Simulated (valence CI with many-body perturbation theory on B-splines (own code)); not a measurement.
Values are calculated unless marked as measured or tabulated.
**Rf XC: magnetic and hyperfine properties of the levels**

Level of theory: valence CI with perturbative core correlation (CI+MBPT): five valence electrons over a frozen Dirac-Fock core [Ne], a basis of 9 s, 9 p, 8 d, 6 f, 3 g, 1 h functions for each j, with the one-electron correlation potential Σ1, the two-electron term Σ2, the three-electron term Σ3, Breit, model QED; selected CI, second order for the rest (own B-spline code, finite nucleus).

No measured spectrum was set against this ion. As an estimate, large intervals hold to a few tenths of a per cent, small ones and those within an open d or f shell to about a per cent. Among the levels kept, up to 620 cm⁻¹ of a level comes from second order outside the variational space, and about a tenth of that is noise between levels of different J, which matters for small intervals.

A/g_I is the dipole constant over the nuclear g factor μ/I (μ in nuclear magnetons, uniformly magnetised nucleus), B/Q the quadrupole constant per barn. Both hold the static response of the core; the bare values leave it out. Large factors of s and p1/2 electrons are usually good to 5 to 10 %; those of open d and f shells near neutrality can be off by tens of per cent, and small factors of p3/2, d and f electrons come from cancelling terms and can be off by a factor of two or in sign, in half-filled shells by more. B is blank for J = 1/2, where it vanishes, and for nearly pure S terms. Energies count from the lowest level.

Levels are named by their leading jj configuration (3d3/2^4 stands for four electrons in 3d with j = 3/2), which in mixed levels can hold well under half, so a name can repeat and another be missing. Letters in brackets count levels of one name in rising energy.

```csv
Level,E (Ry),g,A/g_I (MHz),A/g_I bare,B/Q (MHz/b),B/Q bare
(3s^2 3p1/2^2 3p3/2) J=3/2,0.00,1.310,710000,703000,1570000,1560000
(3s^2 3p1/2^2 3d3/2) J=3/2,26.35,0.768,385000,402000,291000,297000
(3s^2 3p1/2^2 3d5/2) J=5/2,56.52,1.175,143000,151000,259000,261000
(3s^2 3p1/2 3p3/2^2) J=3/2,143.22,1.441,-2200000,-2160000,45600,45100
(3s^2 3p1/2 3p3/2^2) J=5/2,144.37,1.169,3640000,3590000,-2260,-2220
(3s^2 3p1/2 3p3/2^2) J=1/2,146.21,0.622,1.53e+07,1.51e+07,,
(3s 3p1/2^2 3p3/2^2) J=5/2,166.00,1.415,7830000,7710000,152000,150000
(3s^2 3p1/2 3p3/2 3d3/2) J=3/2 [a],168.20,1.071,-3590000,-3520000,-241000,-238000
(3s^2 3p1/2 3p3/2 3d3/2) J=5/2 [a],169.03,0.957,2720000,2690000,-97100,-92100
(3s^2 3p1/2 3p3/2 3d3/2) J=1/2 [a],169.12,1.115,2.52e+07,2.48e+07,,
(3s^2 3p1/2 3p3/2 3d3/2) J=1/2 [b],169.71,1.011,1.17e+07,1.15e+07,,
(3s^2 3p1/2 3p3/2 3d3/2) J=3/2 [b],169.89,0.944,2270000,2250000,-698000,-693000
(3s^2 3p1/2 3p3/2 3d3/2) J=7/2,170.26,0.986,2660000,2630000,1850000,1840000
(3s^2 3p1/2 3p3/2 3d3/2) J=5/2 [b],174.17,1.124,-340000,-323000,1660000,1640000
(3s^2 3p1/2 3p3/2 3d3/2) J=1/2 [c],175.93,1.665,1.26e+07,1.24e+07,,
(3s^2 3p1/2 3p3/2 3d3/2) J=3/2 [c],176.50,1.183,-2530000,-2470000,68600,65300
(3s 3p1/2^2 3p3/2 3d3/2) J=5/2 [a],191.98,1.213,6500000,6400000,477000,471000
(3s 3p1/2^2 3p3/2 3d3/2) J=3/2 [a],192.15,1.179,1740000,1720000,82900,77800
(3s 3p1/2^2 3p3/2 3d3/2) J=1/2 [a],192.55,2.217,1.94e+07,1.91e+07,,
(3s 3p1/2^2 3p3/2 3d3/2) J=7/2,193.29,1.186,5970000,5880000,1830000,1820000
(3s 3p1/2^2 3p3/2 3d3/2) J=3/2 [b],194.92,1.012,4200000,4150000,-743000,-735000
(3s^2 3p1/2 3d3/2^2) J=5/2,195.07,0.790,470000,483000,512000,511000
(3s 3p1/2^2 3p3/2 3d3/2) J=1/2 [b],196.43,0.534,7700000,7590000,,
(3s^2 3p1/2 3p3/2 3d5/2) J=7/2 [a],197.63,1.288,-1300000,-1270000,1700000,1690000
(3s 3p1/2^2 3p3/2 3d3/2) J=5/2 [b],198.22,0.864,-375000,-351000,686000,686000
(3s^2 3p1/2 3p3/2 3d5/2) J=9/2,198.94,1.158,2020000,2000000,1830000,1820000
(3s^2 3p1/2 3p3/2 3d5/2) J=3/2 [a],199.23,1.299,-2800000,-2750000,-632000,-625000
(3s^2 3p1/2 3p3/2 3d5/2) J=5/2 [a],199.62,1.084,2910000,2880000,-1130000,-1120000
(3s^2 3p1/2 3p3/2 3d5/2) J=5/2 [b],201.30,1.283,-1440000,-1410000,-70800,-68000
(3s^2 3p1/2 3p3/2 3d5/2) J=7/2 [b],201.78,1.122,2450000,2420000,-159000,-154000
(3s^2 3p1/2 3d3/2^2) J=1/2,202.66,0.622,1.46e+07,1.44e+07,,
(3s^2 3p1/2 3p3/2 3d5/2) J=3/2 [b],202.83,0.924,4860000,4800000,153000,153000
(3s^2 3p1/2 3p3/2 3d5/2) J=1/2,203.08,1.214,-5150000,-5060000,,
(3s^2 3p1/2 3d3/2^2) J=3/2,203.38,0.805,-2440000,-2380000,-154000,-151000
(3s 3p1/2^2 3d3/2^2) J=3/2,219.18,0.499,-7270000,-7120000,3780,4100
(3s 3p1/2^2 3p3/2 3d5/2) J=9/2,220.35,1.310,4610000,4550000,1820000,1800000
(3s 3p1/2^2 3d3/2^2) J=5/2,220.39,1.019,8010000,7890000,-105,-246
(3s 3p1/2^2 3p3/2 3d5/2) J=5/2,222.45,1.338,7220000,7100000,-883000,-874000
(3s 3p1/2^2 3d3/2^2) J=1/2,222.93,2.068,3.86e+07,3.79e+07,,
(3s 3p1/2^2 3p3/2 3d5/2) J=7/2 [a],223.21,1.256,3000000,2970000,720000,716000
```

The run behind this took 2.8 min on one thread of AMD EPYC 9R14 (Zen 4). The host was shared with other jobs.
